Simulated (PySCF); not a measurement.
Al2H6O2, neutral, multiplicity 1.

```xyz
10

Al     0.0000     0.0000     1.4392
Al     0.0000     0.0000    -1.4392
O      0.0000    -1.1900     0.0000
H      0.0000    -2.1491     0.0000
H      1.3870     0.0000     2.2158
H     -1.3870     0.0000     2.2158
O      0.0000     1.1900     0.0000
H      0.0000     2.1491     0.0000
H      1.3870     0.0000    -2.2158
H     -1.3870     0.0000    -2.2158
```

Coordinates come from a PBE0-D3(BJ)/def2-SVP optimisation. The geometry has at least one imaginary mode, so it is a saddle point at that level. The isomer is the one that the SMILES or the coordinates give; other isomers of the formula were not compared.

Method: PBE/pcSseg-1 run with PySCF. Non-relativistic, no solvent.

Computed absolute GIAO shielding of each atom: isotropic value and principal components (ppm):
```
atom  σ(iso)    σ11    σ22    σ33   span
----  ------  -----  -----  -----  -----
Al1    406.3  346.8  389.0  483.0  136.2
Al2    406.3  346.8  389.0  483.0  136.2
O3     305.3  246.8  301.6  367.4  120.7
H4      30.3   22.4   23.6   44.8   22.4
H5      26.5   23.8   24.1   31.6    7.8
H6      26.5   23.8   24.1   31.6    7.8
O7     305.3  246.8  301.6  367.4  120.7
H8      30.3   22.4   23.6   44.8   22.4
H9      26.5   23.8   24.1   31.6    7.8
H10     26.5   23.8   24.1   31.6    7.8
```
